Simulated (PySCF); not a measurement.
H₄Si₂, singlet, at the geometry of the source list. Base run: DF-B3LYP/def2-TZVP in PySCF.

The PySCF input:
```python
from pyscf import gto, scf, dft

mol = gto.M(
    atom='''
Si   -0.554000   -0.010100   -0.006400
Si    1.558900    0.868100   -0.099500
H    -0.939700   -0.994000   -1.032000
H    -1.486100    1.113200   -0.207300
H    -0.989500   -0.627000    1.257500
H     2.410400   -0.350100    0.087700
''',
    basis='def2-tzvp',
    charge=0,
    spin=0,
    verbose=4,
)

mf = dft.RKS(mol)
mf.xc = 'b3lyp'
mf = mf.density_fit(auxbasis='def2-universal-jkfit')
mf.kernel()
```

Variants of this job, named by their change:

| change | ΔE vs base (eV) | <S^2> | SCF cycles |
|---|---|---|---|
| base | 0.00 | 0.000 | 8 |
| charge = 1; multiplicity = 4; reference = restricted open-shell | 11.41 | 3.750 | 13 |
| reference = unrestricted | 0.00 | 0.000 | 8 |
| charge = -1; multiplicity = 2; reference = restricted open-shell | -1.56 | 0.750 | 9 |
| charge = 0; multiplicity = 3 | 0.67 | 2.004 | 11 |
| charge = 2; multiplicity = 1 | 25.08 | 0.000 | 12 |
| charge = -1; multiplicity = 2 | -1.59 | 0.755 | 10 |
| charge = 1; multiplicity = 2 | 8.67 | 0.754 | 11 |
| charge = 0; multiplicity = 5 | 7.13 | 6.006 | 13 |
| charge = 1; multiplicity = 4 | 11.36 | 3.757 | 12 |

Open shells are given as the SCF converged; they aren't shown to be the lowest states, and a large step between rows can be another state.

All states are at the same geometry, so the differences are vertical. Another spin state of an ion may lie lower. Anions depend strongly on diffuse functions, and one that lies above the neutral species isn't bound at this level. A row whose <S^2> is well above S(S+1) is a mixture of spin states.
